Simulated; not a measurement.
Values are calculated unless marked as measured or tabulated.
Removal energies from the lawrencium ion Lr11+, [Hg] 5f8 6p4, by Delta-SCF beside the eigenvalue of the level emptied. Level of theory: scalar-relativistic Kohn-Sham, PBE, spin-polarised, spherical densities, finite nucleus; Fermi nuclear charge, rms radius of each element as measured or else 0.836 A^(1/3) + 0.57 fm (a radial shooting solver on a logarithmic mesh with Libxc functionals). Open shells are filled with parallel spins first.

| removed from | final configuration | Delta-SCF (eV) | -eigenvalue (eV) |
|---|---|---|---|
| 6p | [Hg] 5f8 6p3 | 198.09 | 189.87 |
| 5f | [Hg] 5f7 6p4 | 207.38 | 195.44 |
| 6s | [Xe] 4f14 5d10 5f8 6s1 6p4 | 252.51 | 243.01 |
| 5d | [Xe] 4f14 5d9 5f8 6s2 6p4 | 364.12 | 350.93 |

Time and hardware: 5 timed runs behind this needed 0.4 to 0.41 s of wall time each (median 0.4 s), on one thread (processor not recorded).
